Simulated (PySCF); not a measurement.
CH7ClO2Si2, SMILES C[Si@@H](O)[Si@H](O)Cl. Heavy atoms are numbered as in [CH3:1][Si@@H:2]([OH:3])[Si@H:4]([OH:5])[Cl:6]. Hydrogens are named by the atom that carries them.

The structure is a stationary point at PBE0-D3(BJ)/def2-SVP. The structure was generated by enumeration; whether it is a known compound was not checked. The values are those of a single conformer.

Method: HF/def2-TZVP (PySCF).

ESP charges are fitted to the potential on shells at 1.4 to 2.0 van der Waals radii. Atomic charges (e), one atom of each kind:

```tsv
atom	Mulliken	Löwdin	meta-Löwdin	ESP fit	IAO
C1 (CH3)	-0.50	-0.45	-0.58	?	-0.72
Si2 (SiH)	0.53	0.15	0.89	?	0.99
O3 (OH)	-0.70	-0.20	-0.83	-0.75	-0.86
Si4 (SiH)	0.66	-0.12	0.93	0.36	1.03
O5 (OH)	-0.65	-0.17	-0.81	?	-0.86
Cl6	-0.33	0.16	-0.36	-0.21	-0.39
H on C1	0.12	0.12	0.11	0.18	0.14
H on Si2	-0.06	-0.05	-0.15	-0.15	-0.19
H on O3	0.35	0.18	0.35	?	0.37
H on Si4	-0.05	-0.05	-0.14	-0.04	-0.18
H on O5	0.38	0.19	0.37	?	0.38
```

**Question.** Some entries are withheld; supply them. (The exact figures need the calculation; the answer reports its results.)

**Answer.** 
- C1 (CH3), ESP fit: -0.67
- Si2 (SiH), ESP fit: 0.65
- O5 (OH), ESP fit: -0.56
- H on O3, ESP fit: 0.46
- H on O5, ESP fit: 0.39

**Question.** Give the Mayer and Wiberg (Löwdin basis) orders of the bonds. (An estimate is asked for; the answer gives what the named calculation found.)

**Answer.** 
```
bond     Mayer  Wiberg
-------  -----  ------
C1–Si2    0.96    1.21
Si2–O3    0.97    1.52
Si2–Si4   0.97    0.98
Si4–O5    1.11    1.64
Si4–Cl6   1.03    1.74
```
